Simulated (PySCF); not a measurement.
Al(F)(Cl)2(OH2) (AlCl2FH2O), SMILES O.[F][Al]([Cl])[Cl] (of its parts, which are bonded in the computed structure), neutral, multiplicity 1. Geometry: B3LYP-D3(BJ)/def2-SVP. The structure was generated by enumeration; whether it is a known compound was not checked.

All values below come from B3LYP-D3(BJ)/def2-SVP (PySCF).

Harmonic wavenumbers (cm⁻¹): 119, 133, 159, 200, 228, 249, 413, 471, 504, 608, 681, 864, 1590, 3725, 3814. Rotational constants (GHz): 2.567, 1.674, 1.377; symmetry number 1.

Task: Work out the zero-point energy and the ideal-gas rigid-rotor harmonic-oscillator thermochemistry at 298.15 K and 1 atm.

Result: ZPE = ½ Σ hcν = ½ × 13756 cm⁻¹ = 19.66 kcal/mol. H − E(el) = 24.97 kcal/mol. Entropy in cal/(mol K): translation 40.61, rotation 28.39, vibration 17.58, total 86.58. G − E(el) = -0.85 kcal/mol. Cp = 25.58 cal/(mol K). Modes under 150 cm⁻¹ make the vibrational entropy uncertain.
